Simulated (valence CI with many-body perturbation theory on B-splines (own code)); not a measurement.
# Rn55+: what the settings do

Computed by valence CI with perturbative core correlation (CI+MBPT): three valence electrons over a frozen Dirac-Fock core [Ar] 3d10, radial functions for each j: 6 s, 6 p, 5 d, 3 f, 1 g, with the one-electron correlation potential Σ1 (screened to all orders), the two-electron term Σ2, the three-electron term Σ3, Breit, model QED; selected single and double excitations, second order for the rest, scaled by the run's own slope (own B-spline code, finite nucleus).

The last digits are not significant, and no measured levels were compared; by estimate large intervals hold to a few tenths of a per cent, small ones and those within an open d or f shell to about a per cent.

The reference run has the lowest level (4s^2 4p1/2) J=1/2 and an ionisation energy of 3511.43 eV. Its largest variational space holds 2952 state functions.

Levels are named by their leading jj configuration (3d3/2^4 stands for four electrons in 3d with j = 3/2), which in mixed levels can hold well under half, so a name can repeat and another be missing. Letters in brackets count levels of one name in rising energy.

Reference levels: (4s 4p1/2^2) J=1/2 1044150, (4s^2 4p3/2) J=3/2 1769830, (4s 4p1/2 4p3/2) J=3/2 [a] 2673720, (4s 4p1/2 4p3/2) J=5/2 2760790, (4s 4p1/2 4p3/2) J=3/2 [b] 2878900, (4s 4p1/2 4p3/2) J=1/2 2898080, (4s^2 4d3/2) J=3/2 3426070, (4s^2 4d5/2) J=5/2 3777880, (4p1/2^2 4p3/2) J=3/2 3917840, (4s 4p1/2 4d3/2) J=3/2 [a] 4248820, (4s 4p1/2 4d3/2) J=5/2 4328710, (4s 4p1/2 4d3/2) J=1/2 4458690 cm⁻¹.

Question: Rank these changes by the mean size of the shift of these levels, smallest first.
A. cutoff of virtual states (hartree) 14792 → 560.67
B. scale of Σ1 1 → 0
C. size limit of the variational space 10000 → 3000; shift of the energy in Σ1 (hartree) 0 → 18.689
D. Breit term on → off; Davidson tolerance 2e-05 → 0.0003

Answer: C (120 cm⁻¹), A (310 cm⁻¹), B (1400 cm⁻¹), D (12000 cm⁻¹).

Cost: 5 timed runs behind this needed 16 to 22 s of wall time each (median 21 s), on one thread of Arm Neoverse V2. The hosts were shared with other jobs.
